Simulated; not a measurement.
Reactions of C3H9ClO3Zr (`CC(C)[O][Zr]([OH])([OH])[Cl]`).

Computed with an electronic-structure code on PBE0-D4/def2-TZVP structures; ΔE is electronic, products minus reactants. CBS: MP2 limit from def2 TZ/QZ plus the TZ coupled-cluster correction, frozen cores. This one scheme is used for every species. DFT in def2-TZVPP. Elements past krypton have def2 core potentials. For Ga, Ge, Zr outer-core shells are correlated without core-valence functions, which leaves a few kJ/mol of doubt a bond. Scalar relativity is left out up to krypton. Each species was taken in one conformer, which may not be the lowest.

| reaction | CCSD(T)/CBS(def2) (kcal/mol) |
| --- | --- |
| `CC(C)[O][Zr]([OH])([OH])[Cl]` + `[F][Ge][SH]` → `[OH][Zr]([OH])([SH])[Cl]` + `CC(C)[O][Ge][F]` | 10.6 |
| `CC(C)[O][Zr]([OH])([OH])[Cl]` → `[OH][Zr]([OH])([OH])[Cl]` + propene | ? |
| `CC(C)[O][Zr]([OH])([OH])[Cl]` + `C#CC` → `C#[C][Zr]([OH])([OH])[Cl]` + `COC(C)C` | 43.2 |
| `CC(C)[O][Zr]([OH])([OH])[Cl]` + toluene → `[OH][Zr]([OH])([Cl])[c]1ccccc1` + `COC(C)C` | 55.6 |
| `CC(C)[O][Zr]([OH])([OH])[Cl]` + CH₄ → `CC(C)C` + `[OH][Zr]([OH])([OH])[Cl]` | -2.5 |
| `CC(C)[O][Zr]([OH])([OH])[Cl]` → `CC[O][Zr]([OH])([Cl])[O]C` | ? |
| `CC(C)[O][Zr]([OH])([OH])[Cl]` + `C[CH](C)[GaH2]` → `C[CH](C)[GaH][CH](C)C` + `[OH][Zr]([OH])([OH])[Cl]` | -7.5 |
| `CC(C)[O][Zr]([OH])([OH])[Cl]` + `C=COC(C)C` → `CC(C)[O][Zr]([OH])([OH])[O]C(C)C` + `C=CCl` | 10.7 |

Problem. Fill in the missing values. (Estimate.)

Solution. Computed: `CC(C)[O][Zr]([OH])([OH])[Cl]` → `[OH][Zr]([OH])([OH])[Cl]` + propene: +20.0 kcal/mol; `CC(C)[O][Zr]([OH])([OH])[Cl]` → `CC[O][Zr]([OH])([Cl])[O]C`: +15.4 kcal/mol.

Largest T1 diagnostic: 0.017, for `[OH][Zr]([OH])([SH])[Cl]`.

Wall-clock times of runs on species here (4 to 27 atoms): PBE0-D4/def2-TZVPP single point (19 runs), 0.25 to 13 s each on 2 to 11 threads, plus one NVIDIA H100 GPU for 8 of the runs; PBE0-D4/def2-TZVP vibrational analysis (11 runs), 1.7 s to 3.3 min each on 2 to 4 threads, plus one NVIDIA H100 GPU for 2 of the runs. They ran on various AMD EPYC, Arm Neoverse and Intel Xeon processors (where recorded). Some hosts and some GPUs were shared, and the program was a development build.
